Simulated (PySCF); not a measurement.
Method used: delta-SCF UKS SCAN, pcX-2 on the ionised atom, pcseg-1 elsewhere, spin-free X2C (PySCF). Geometries: GFN2-xTB; isolated species, one conformer each. Values against the vacuum level.

(1) Order these sites by rising C 1s binding energy.
A. C3 in `[N:1]#[C:2][CH2:3][CH2:4][C:5](=[O:6])[Cl:7]`
B. C2 in `[Cl:1][c:2]1[n:3][cH:4][n:5][s:6]1`
C. C2 in `[Cl:1][c:2]1[cH:3][s:4][n:5][n:6]1`
D. C5 in `[N:1]#[C:2][C:3]1=[N:4][CH2:5]1`

(2) Rank by computed N 1s binding energy, lowest first.
A. N1 in `[N:1]#[C:2][C:3]1=[N:4][CH2:5]1`
B. N5 in `[Cl:1][c:2]1[cH:3][s:4][n:5][n:6]1`
C. Nitrogen in `C(CC(Cl)=O)C#N`

(3) Rank by computed Cl 1s binding energy, lowest first.
A. Chlorine in `Clc1nnsc1`
B. Chlorine in `Clc1ncns1`
C. Chlorine in `C(#N)CCC(Cl)=O`

## Answers

(1) D (292.60 eV), A (292.92 eV), C (293.31 eV), B (293.85 eV).

From the lowest up, the atoms are bonded to: N, C and 2 H (292.60); 2 C and 2 H (292.92); Cl, N (aromatic in the SMILES) and C (aromatic in the SMILES) (293.31); Cl, N (aromatic in the SMILES) and S (aromatic in the SMILES) (293.85).

(2) C (405.37 eV), A (405.94 eV), B (406.51 eV).

The highest is bonded to N (aromatic in the SMILES) and S (aromatic in the SMILES), the lowest to C (triple bond); the range is 1.14 eV.

(3) C (2829.21 eV), A (2829.70 eV), B (2829.97 eV).

The highest is bonded to C, the lowest to C; the range is 0.76 eV.

1 of these hole states is spin-contaminated (⟨S²⟩ 0.90, against 0.75; counted from 0.85) and less certain.

Time and hardware: 4 timed runs behind this (inputs of 7 to 11 atoms) took 18 s to 4 min of wall time each, on one thread of Arm Neoverse N1 or Arm Neoverse V1 (where recorded). Some hosts were shared, so the times are rough.
